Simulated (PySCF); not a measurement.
Energy of Po (polonium, neutral) between two integer charges

The 6p beta orbital of [Xe] 4f14 5d10 6s2 6p4 is emptied in steps (occupation f), with all orbitals relaxed, ending at [Xe] 4f14 5d10 6s2 6p3. Calculation: PySCF 2.14, in def2-TZVPPD with the def2 core potential (60 electrons) (7s6p4d2f, 59 functions); scalar relativity through the core potential. The exact energy is a straight line in f; departures are measured from the line between the end points of the same method.

```
  f  UHF (eV)  LDA (eV)  PBE (eV)  PBE0 (eV)  r2SCAN (eV)  LC-wPBE (eV)  BHandHLYP (eV)  MN15 (eV)  BLYP (eV)
  1     0.000     0.000     0.000      0.000        0.000         0.000           0.000      0.000      0.000
0.9     0.060    -0.312    -0.300     -0.213       -0.276         0.009          -0.138     -0.167     -0.311
0.7     0.135    -0.733    -0.704     -0.497       -0.638         0.021          -0.326     -0.390     -0.731
0.5     0.155    -0.877    -0.841     -0.592       -0.748         0.026          -0.393     -0.464     -0.877
0.3     0.126    -0.740    -0.709     -0.497       -0.613         0.023          -0.335     -0.386     -0.741
0.1     0.052    -0.318    -0.304     -0.213       -0.252         0.010          -0.146     -0.159     -0.320
  0     0.000     0.000     0.000      0.000        0.000         0.000           0.000      0.000      0.000
```

```tsv
method	E(f=0) − E(f=1) (eV)	−ε at f=1 (eV)	−ε at f=0.5 (eV)
UHF	7.257	7.939	7.230
LDA	8.604	5.147	8.582
PBE	8.303	4.974	8.289
PBE0	8.283	5.924	8.281
r2SCAN	8.244	5.168	8.317
LC-wPBE	8.302	8.399	8.309
BHandHLYP	8.314	6.791	8.286
MN15	8.335	6.489	8.343
BLYP	8.341	4.900	8.310
```

Orbital energy along the path (eV):

```
  f     UHF      LDA      PBE     PBE0   r2SCAN  LC-wPBE  BHandHLYP     MN15     BLYP
  1  -7.939   -5.147   -4.974   -5.924   -5.168   -8.399     -6.791   -6.489   -4.900
0.9  -7.780   -5.818   -5.625   -6.391   -5.799   -8.379     -7.080   -6.851   -5.565
0.7  -7.489   -7.186   -6.947   -7.333   -7.065   -8.345     -7.672   -7.588   -6.921
0.5  -7.230   -8.582   -8.289   -8.281   -8.317   -8.309     -8.286   -8.343   -8.310
0.3  -6.997   -9.999   -9.643   -9.230   -9.511   -8.263     -8.925   -9.107   -9.729
0.1  -6.786  -11.428  -11.007  -10.179  -10.550   -8.208     -9.600   -9.806  -11.174
  0  -6.687  -12.145  -11.682  -10.641  -10.893   -8.189     -9.955  -10.010  -11.899
```

Reference removal energy between the ground levels: 8.418 eV (measured; NIST Atomic Spectra Database, ionization energies). The calculation has no spin-orbit coupling. UHF lacks correlation.

Cost: 9 timed runs behind this took 0.97 to 21 s of wall time each (median 9.1 s), on one thread of Arm Neoverse V1. The hosts were shared with other jobs, which can slow a run.
